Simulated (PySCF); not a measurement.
**Structure from NMR data**

The spectra below were simulated for a compound C6H11ClOSi.

1H NMR (600 MHz, computed): δ 7.65 (t, 1H), 4.57 (m, 2H), 2.84 (q, 2H), 1.16 (t, 3H), 0.33 (t, 3H).

13C{1H} NMR (computed): δ 199.4, 156.4, 145.1, 37.8, 9.9, -7.5.

[PySCF 2.14: geometry from GFN2-xTB; shieldings: GIAO PBE0/pcSseg-1; one conformer; in vacuum; averaged over atoms made equivalent by symmetry, fast rotation or ring inversion; non-relativistic Hamiltonian]

Scale: 1H (σref 31.72) and 13C (σref 186.93) against TMS (reference shieldings calculated alike).

Choose the structure that fits.
A. CC(C)=C(C=O)C[SiH2]Cl
B. CC/C(C(=O)Cl)=C(\C)[SiH3]
C. CCC(=O)/C(Cl)=C/[SiH2]C
D. CCCOC1=C([SiH2]Cl)C1
E. CO[C@@H]1C=CCC[Si@@H]1Cl
F. CC#C[Si@@H](Cl)[C@H](C)OC

Results:

C. 

- Rings plus π bonds: 2 (no ring in the answer).
- 6 carbon signals for 6 carbons: no two carbons are equivalent.
- Carbon types of the structure: 2 × C, 1 × CH, 1 × CH2, 2 × CH3, leaving 2 H on heteroatoms.
- δC 199.4: ketone carbonyl carbon; the double bond to the heteroatom, with no lone-pair donor beside it, deshields it most.
- δC 156.4: α carbon of a C=C–C=O unit; an sp2 carbon of a C=C bond.
- δC 145.1: β carbon of a C=C–C=O unit; conjugation with the carbonyl draws π density from the β position.
- δC 37.8: sp3 CH2 α to a carbonyl; the adjacent C=O deshields it moderately.
- δH 0.33: hydrogen on a methyl carbon bonded to Si; an electropositive neighbour shields it, as in TMS itself.

The others: CC#C[Si@@H](Cl)[C@H](C)OC has carbons computed at 114.5, 85.0, 76.9, 59.4, 12.8, 5.8, with a different DEPT pattern; CO[C@@H]1C=CCC[Si@@H]1Cl would give 9 signals for carbon-bound and other non-exchanging H, not 5; CC(C)=C(C=O)C[SiH2]Cl has carbons computed at 193.1, 175.8, 141.7, 27.9, 22.6, 20.2; CC/C(C(=O)Cl)=C(\C)[SiH3] would give 4 signals for carbon-bound and other non-exchanging H, not 5; CCCOC1=C([SiH2]Cl)C1 has carbons computed at 167.6, 78.0, 70.9, 23.9, 17.5, 11.0, with a different DEPT pattern.

Carbons that carry Cl, above all several Cl atoms, come out too deshielded, partly because spin–orbit coupling is missing. Shifts are as computed. Against solution values, carbons near 30 ppm lie about +3 ppm off and those near 130 ppm about +5 ppm; carbons on Cl a further +6 ppm. Of 1211 compounds with measured shifts, 218 miss one by over three times the rms of a fit or turn the order of signals round; such compounds aren't used in these exercises. No couplings were computed; multiplicities are counted from neighbouring protons, with m where these are inequivalent, close in shift, in a saturated or five-membered ring or joined by F or P, and br s for small geminal =CH2 splittings.

Cost: 6 timed runs behind this (PBE0/pcSseg-1 NMR shielding; inputs of 20 atoms) took 32 s to 2 min of wall time each (median 71 s), on one thread of various Arm Neoverse and Intel Xeon processors (where recorded). Some hosts were shared, so the times are rough.
